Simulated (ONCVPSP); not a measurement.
# Pseudopotential generation for Hg: ONCV, BLYP, fully relativistic.

```json
{
  "Element": "mercury (Hg)",
  "Generator": "ONCVPSP 4.0.1",
  "Type": "optimised norm-conserving Vanderbilt (ONCV)",
  "Functional": "BLYP",
  "Relativity": "fully relativistic",
  "Frozen core": "[Xe]",
  "Valence charge": "26",
  "Reference configuration": "4f14 5d10 6s1.5 (charge +0.5)",
  "Partial waves": "6s: rc 2.10 bohr, ncon 4, nbas 7, qcut 3.9 1/bohr, 2 projectors, debl 2.6 Ha; p scattering state at 0.27 Ha: rc 2.35 bohr, ncon 4, nbas 9, qcut 3.2 1/bohr, 2 projectors, debl 1.8 Ha; 5d: rc 2.20 bohr, ncon 5, nbas 9, qcut 7.8 1/bohr, 2 projectors, debl 2.4 Ha; 4f: rc 0.80 bohr, ncon 5, nbas 9, qcut 25.1 1/bohr, 1 projector",
  "Local potential": "polynomial inside 0.70 bohr (lpopt 5, dvloc0 4 Ha)",
  "Core correction": "Teter function, fcfact 1.75, rcfact 1.5"
}
```

Open shells are filled in proportion to 2j + 1.

All-electron outer shells of the reference configuration (BLYP, scalar-relativistic, ld1.x):

```json
{"shell": "4f", "level (eV)": "-100.12", "outermost node (bohr)": "–", "outermost maximum (bohr)": "0.37"}
{"shell": "5p", "level (eV)": "-70.79", "outermost node (bohr)": "0.51", "outermost maximum (bohr)": "0.93"}
{"shell": "5d", "level (eV)": "-14.06", "outermost node (bohr)": "0.55", "outermost maximum (bohr)": "1.17"}
{"shell": "6s", "level (eV)": "-10.66", "outermost node (bohr)": "1.08", "outermost maximum (bohr)": "2.18"}
```

Question: Does this generation succeed?

Answer: No. ONCVPSP 4.0.1 stopped with "ERROR pspot: first pseudo wave function has node, program will stop": the optimised pseudo-wave of the first projector has a node, so the radial equation cannot be inverted for a potential. It happened in the s channel.

Timing: the ONCVPSP run behind this lasted 0.4 s of wall time on one thread (processor not recorded).
